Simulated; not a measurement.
RhCp(isoprene) (C10H13Rh). Total charge 0; singlet. Geometry PBE-D4/def2-SVP; atoms count from 1.

```xyz
24

Rh    0.1946    0.3662   -0.1364
C    -1.8135    1.3758    0.0736
C    -1.0829    1.9477   -1.0372
C     0.1047    2.5558   -0.5251
C     0.1234    2.3370    0.9060
C    -1.0785    1.6424    1.2726
H    -2.7788    0.8595    0.0056
H    -1.3962    1.9290   -2.0879
H     0.8629    3.0919   -1.1076
H     0.8990    2.6910    1.5963
H    -1.3709    1.3529    2.2890
C     0.1055   -1.3027   -1.4580
C     0.2525   -1.7491   -0.0911
C    -0.7477   -2.6264    0.6123
C     1.3973   -1.1980    0.5992
C     2.2268   -0.2820   -0.1395
H    -0.8602   -1.5123   -1.9488
H    -0.7780   -2.4234    1.7018
H    -1.7653   -2.4808    0.1988
H    -0.4862   -3.6987    0.4740
H     1.5161   -1.3716    1.6822
H     2.9502    0.3220    0.4326
H     0.9665   -1.3013   -2.1483
H     2.5586   -0.5250   -1.1638
```

In the def2 sets Rh takes a core potential; there is no spin–orbit coupling. Single mean-field runs in def2-TZVP are fitted with def2-universal-jkfit.

Estimate the Mulliken populations from the PBE0/def2-TZVP orbitals of the program.


| atom | charge (e) | d electrons |
| --- | --- | --- |
| Rh1 | 0.45 | 7.65 |
| C2 | -0.19 | – |
| C3 | -0.18 | – |
| C4 | -0.19 | – |
| C5 | -0.18 | – |
| C6 | -0.15 | – |
| H7 | 0.13 | – |
| H8 | 0.13 | – |
| H9 | 0.14 | – |
| H10 | 0.13 | – |
| H11 | 0.13 | – |
| C12 | -0.30 | – |
| C13 | 0.07 | – |
| C14 | -0.45 | – |
| C15 | -0.21 | – |
| C16 | -0.31 | – |
| H17 | 0.11 | – |
| H18 | 0.13 | – |
| H19 | 0.13 | – |
| H20 | 0.14 | – |
| H21 | 0.12 | – |
| H22 | 0.11 | – |
| H23 | 0.11 | – |
| H24 | 0.12 | – |
Mulliken values depend strongly on the basis.

And the Mayer bond orders between heavy atoms (over 0.3)?

Rh1–C2 0.34 (2.26 Å); Rh1–C3 0.34 (2.22 Å); Rh1–C4 0.34 (2.23 Å); Rh1–C5 0.37 (2.23 Å); Rh1–C12 0.69 (2.13 Å); Rh1–C13 0.44 (2.12 Å); Rh1–C15 0.48 (2.11 Å); Rh1–C16 0.69 (2.13 Å); C2–C3 1.19 (1.45 Å); C2–C6 1.28 (1.43 Å); C3–C4 1.31 (1.43 Å); C4–C5 1.20 (1.45 Å); C5–C6 1.27 (1.44 Å); C12–C13 1.22 (1.45 Å); C13–C14 0.96 (1.50 Å); C13–C15 1.21 (1.45 Å); C15–C16 1.28 (1.44 Å).
